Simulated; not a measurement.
`[InH2][BH]C1=CC1` and `CC1=CC1` differ in one atom or group.

PBE0-D4/def2-TZVP geometries, multiplicity 1. Each molecule was computed in one conformer, which needn't be the lowest.

Elements past krypton have def2 core potentials.

```json
{"property": "HOMO–LUMO gap (PBE/def2-TZVPP) / eV", "`[InH2][BH]C1=CC1`": "3.35"}
{"property": "HOMO energy (B3LYP/def2-TZVPP) / eV", "`[InH2][BH]C1=CC1`": "-6.53"}
{"property": "LUMO energy (ωB97M-V/def2-TZVPP) / eV", "`[InH2][BH]C1=CC1`": "-0.13"}
{"property": "HOMO–LUMO gap (PBE0/def2-TZVPP) / eV", "`[InH2][BH]C1=CC1`": "5.09"}
{"property": "ideal-gas entropy at 298 K and 1 bar (rigid rotor, harmonic PBE0-D4/def2-TZVP) / J/(mol·K)", "`[InH2][BH]C1=CC1`": "360"}
{"property": "HOMO–LUMO gap (ωB97M-V/def2-TZVPP) / eV", "`[InH2][BH]C1=CC1`": "8.59"}
```

(1) Give the same properties after the change, and the shifts. (An estimate is asked.)

Results:

(1) The calculation gave: 
| property | `CC1=CC1` | shift |
| --- | --- | --- |
| HOMO–LUMO gap (PBE/def2-TZVPP) / eV | 5.15 | 1.80 |
| HOMO energy (B3LYP/def2-TZVPP) / eV | -6.62 | -0.09 |
| LUMO energy (ωB97M-V/def2-TZVPP) / eV | 2.67 | 2.80 |
| HOMO–LUMO gap (PBE0/def2-TZVPP) / eV | 7.35 | 2.26 |
| ideal-gas entropy at 298 K and 1 bar (rigid rotor, harmonic PBE0-D4/def2-TZVP) / J/(mol·K) | 285 | -75 |
| HOMO–LUMO gap (ωB97M-V/def2-TZVPP) / eV | 11.71 | 3.12 |

With PBE0 the HOMO falls by 0.12 eV and the LUMO rises by 2.16 eV, so the gap widens by about 2.28 eV. PBE moves the HOMO by 0.02 eV and ωB97M-V by -0.32 eV. The zero-point energy changes by 35.1 kJ/mol with -3 modes.

Positive LUMOs are unbound, so they and the gaps depend on the basis.

B3LYP here is the variant with VWN-RPA as its local correlation; programs differ in this.

Wall-clock times of runs on species here (10 to 11 atoms): PBE0-D4/def2-TZVPP single point (2 runs), 1.9 to 3.2 s each; B97M-V/def2-TZVPP single point (2 runs), 4.4 to 12 s each; wB97M-V/def2-TZVPP single point (2 runs), 6 to 13 s each; PBE0-D4/def2-TZVP relaxation (2 runs), 7 s to 2.3 min each; PBE0-D4/def2-TZVP vibrational analysis (2 runs), 58 s to 3 min each. They ran on 4 threads of Arm Neoverse V2. The hosts were shared, so the times are rough. The program was a development build.
